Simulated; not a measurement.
Kinetic energies: the exact non-interacting value of the Kohn-Sham orbitals and orbital-free approximations, as 100 (|E| - |E exact|)/|E exact|, negative where the magnitude is too small. Species: B4+ 1s1; Kr [Kr]. Calculated with a radial shooting solver on a logarithmic mesh with Libxc functionals: non-relativistic Kohn-Sham, PBE, spin-polarised, spherical densities, point nucleus. Every spin shell is full or empty, so the densities are truly spherical. Functionals are evaluated on that one density, not self-consistently.

| functional | B4+ | Kr |
|---|---|---|
| exact (hartree) | 12.4679 | 2751.84 |
| Thomas-Fermi | -8.37 | -5.87 |
| von Weizsacker | 0.00 | -53.66 |
| TF + vW | +91.63 | +40.47 |
| TF + vW/5 | +11.63 | +3.40 |
| LC94 | +2.24 | +0.04 |
| APBEK | +2.08 | +0.12 |
| Perdew 92 | +2.76 | -0.71 |
| Thakkar | +2.44 | -0.48 |
| LKT | +62.57 | +21.78 |
| DePristo-Kress | +2.88 | -0.07 |
| Ernzerhof | +6.64 | -0.38 |

Of two timed runs behind this, the shorter took 0.1 s of wall time and the longer 0.28 s, on one thread (processor not recorded).
